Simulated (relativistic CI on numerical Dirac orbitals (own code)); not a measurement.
## Po II: q coefficients

Method of calculation: Dirac-Coulomb-Breit CI, separate exchange-only KLI orbitals for each configuration, valence Slater integrals scaled by 0.85, P86 correlation energy added to each configuration, derivatives by finite differences, QED left out (own radial code, finite nucleus).

Configuration list (outside the closed core [Xe] 4f14 5d10): 6s2 6p3, 6s2 6p2 6d, 6s 6p4, 6s2 6p2 7s, 6s2 6p 6d2, 6s2 6p2 7p, 6p5, 6s2 6p2 7d. The list is cut by size and lacks configurations that can hold low levels.

With x = (α/α₀)² − 1 an excitation energy changes as ω = ω₀ + qx; K = 2q/ω₀ is the relative enhancement. Terms are leading LS components, so labels can repeat.

Lowest level 6s2 6p3 4S°_3/2.

| Level | ω₀ (cm⁻¹) | q (cm⁻¹) | K |
| --- | --- | --- | --- |
| 6s2 6p3 2D°_3/2 | 17820.8 | 24350 | 2.73 |
| 6s2 6p3 2D°_5/2 | 23749.3 | 26330 | 2.22 |
| 6s2 6p3 2P°_1/2 | 29240.1 | 27640 | 1.89 |
| 6s2 6p3 2P°_3/2 | 47293.4 | 58190 | 2.46 |
| 6s2 6p2 7s 4P_1/2 | 64257.4 | -19520 | -0.608 |
| 6s2 6p2 6d 4F_3/2 | 74387.7 | -6694 | -0.18 |
| 6s2 6p2 6d 4F_5/2 | 76743.8 | -2442 | -0.0636 |
| 6s2 6p2 7p 4D°_1/2 | 79902.2 | -17250 | -0.432 |
| 6s2 6p2 7s 4P_3/2 | 82440.3 | 10900 | 0.264 |
| 6s2 6p2 7p 4D°_3/2 | 83983.1 | -13150 | -0.313 |
| 6s2 6p2 7s 2P_1/2 | 83993.7 | 12120 | 0.289 |
| 6s2 6p2 7s 4P_5/2 | 87445.3 | 11840 | 0.271 |
| 6s2 6p2 7s 2D_3/2 | 88353.4 | 14170 | 0.321 |
| 6s 6p4 4P_5/2 | 88504.0 | 36170 | 0.817 |
| 6s2 6p2 6d 2P_3/2 | 91834.6 | 25170 | 0.548 |
| 6s2 6p2 6d 4F_7/2 | 93353.0 | 22930 | 0.491 |
| 6s2 6p2 6d 4D_1/2 | 93998.0 | 25200 | 0.536 |
| 6s2 6p2 6d 2F_5/2 | 94007.2 | 22270 | 0.474 |
| 6s2 6p2 6d 4D_3/2 | 95377.9 | 28650 | 0.601 |
| 6s2 6p2 6d 4P_1/2 | 96726.0 | 37830 | 0.782 |
| 6s2 6p2 6d 4D_3/2 | 97454.9 | 32820 | 0.674 |
| 6s2 6p2 6d 2F_7/2 | 97497.7 | 24070 | 0.494 |
| 6s2 6p2 6d 2D_5/2 | 97528.9 | 23280 | 0.477 |

Correlation outside the listed configurations is missing or only estimated: errors of thousands of cm⁻¹ between configurations and terms are usual at this charge. Rates and lifetimes follow the computed energies and can be off by large factors. The fine structure of a lone outer electron comes out too small, for d and f at times inverted, and misplaced configurations move strength between like terms.
